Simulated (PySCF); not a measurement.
Delta-SCF ions had no search for a lower state. 

Z-matrix (Å, degrees):
```
N
H 1 1.0099
C 1 1.4405 2 112.82
H 3 1.0940 1 109.32 2 -174.09
H 3 1.0967 4 106.72 1 -121.20
H 3 1.1034 4 106.43 5 -114.44
Si 1 1.7725 2 112.00 3 139.59
O 7 1.5555 1 114.28 2 30.86
H 7 1.5189 8 118.14 1 -119.15
H 7 1.5288 9 101.28 1 -106.95
```
Charge -1, spin multiplicity 1.

Problem. Predict the vertical detachment energy (Delta-SCF), total energy and HOMO from CAM-B3LYP-D3(BJ)/def2-TZVPD (PySCF).

Solution. 
```json
{
  "vertical detachment energy (Delta-SCF)": "3.59 eV",
  "total_energy": "-12552.51 eV",
  "HOMO": "-2.79 eV"
}
```
